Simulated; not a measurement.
The numbers below are computed, except where a source is named.
All-electron atom: U52+ in [Kr] 4d4.

Code: a radial shooting solver on a logarithmic mesh with Libxc functionals. Model: scalar-relativistic Kohn-Sham, BLYP, spin-polarised, spherical densities, finite nucleus; open shells are filled with parallel spins first (spin-orbit coupling, left out, can overturn this in heavy ions); Fermi nuclear charge, rms radius 5.8571 fm.

Energy parts (hartree):
total: -25976.9264
kinetic: 30841.2542
electron-nucleus: -61559.2781
Hartree: 5103.4999
exchange-correlation: -362.4025

Orbitals (lengths in bohr, moments of r in powers of bohr):
orbital  occ.  eigenvalue (hartree)  <1/r>
1s up       1             -4360.164  122.5
1s down     1             -4360.160  122.5
2s up       1             -896.4780  28.91
2s down     1             -896.2536  28.91
2p up       3             -762.2456  24.16
2p down     3             -762.0525  24.17
3s up       1             -297.8491  10.78
3s down     1             -297.7330  10.78
3p up       3             -260.3027  9.454
3p down     3             -260.1733  9.456
3d up       5             -228.5299  8.768
3d down     5             -228.3377  8.768
4s up       1             -137.1186  5.147
4s down     1             -136.5548  5.147
4p up       3             -123.4108  4.641
4p down     3             -122.8558  4.637
4d up       4             -110.8071  4.319
4d down     0             -110.2508  4.317
5s up       0             -78.27421  2.939
5s down     0             -78.03441  2.925
5p up       0             -72.11154  2.700
5p down     0             -71.91312  2.686

The highest occupied level is 4d up at -3015.2 eV. The spin density at the nucleus is -140.6 e/bohr^3 (1s -13.9, 2s -127.3, 3s -4.6, 4s 5.3). For comparison, the ionisation energy in NIST's Atomic Spectra Database is 3073 eV (theoretical). In exact Kohn-Sham theory the highest level is minus the ionisation energy; the functional's error, spin-orbit coupling or QED terms that a run lacks, the filling of open shells and the uncertainty of a tabulated value can all part the two.

The calculation behind this took 0.21 s of wall time on one thread (processor not recorded).
